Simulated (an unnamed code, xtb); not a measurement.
One start relaxed at several levels (xtb for GFN2-xTB, else the unnamed code in def2-TZVP; correlated levels with the program's default frozen cores; the unnamed code runs restricted): Ge(O)H2, start shape: trigonal planar.

```xyz
4

Ge     0.0023    -0.0319     0.0292
O     -0.0911     1.2696    -1.1654
H     -1.2679    -0.3808     0.9300
H      1.3567    -0.8570     0.2061
```
Charge 0, spin multiplicity 1.

CCSD(T) started from a stationary point reached with frozen-core MP2/def2-TZVP. Bonds are judged by distance (1.2 times the sum of covalent radii, 1.32 for bridging hydrogen, 1.5 where pieces are held stiffly; atoms across a flat four-ring of two O, N, S or halogen bridges, and doubly bridged s-block atoms, are not joined).

```json
[
 {"level": "GFN2-xTB", "first stationary point": "minimum", "lowering from it (kcal/mol)": "0.0", "final structure": "same bonds, trigonal planar", "point group": "C2v", "Ge–O bonds (Å)": "1.574", "Ge–H bonds (Å)": "1.525", "lowest mode (cm⁻¹)": "524", "rough cost (core-s, shared machine)": "-"},
 {"level": "MP2", "first stationary point": "minimum", "lowering from it (kcal/mol)": "0.0", "final structure": "same bonds, trigonal planar", "point group": "C2v", "Ge–O bonds (Å)": "1.646", "Ge–H bonds (Å)": "1.530", "lowest mode (cm⁻¹)": "583", "rough cost (core-s, shared machine)": "60"},
 {"level": "CCSD(T)", "first stationary point": "minimum", "lowering from it (kcal/mol)": "0.0", "final structure": "same bonds, trigonal planar", "point group": "C2v", "Ge–O bonds (Å)": "1.645", "Ge–H bonds (Å)": "1.538", "lowest mode (cm⁻¹)": "576", "rough cost (core-s, shared machine)": "600 (from a pre-relaxed start)"}
]
```

CCSD(T): The T1 diagnostic is 0.023, a warning sign for a single-reference method.
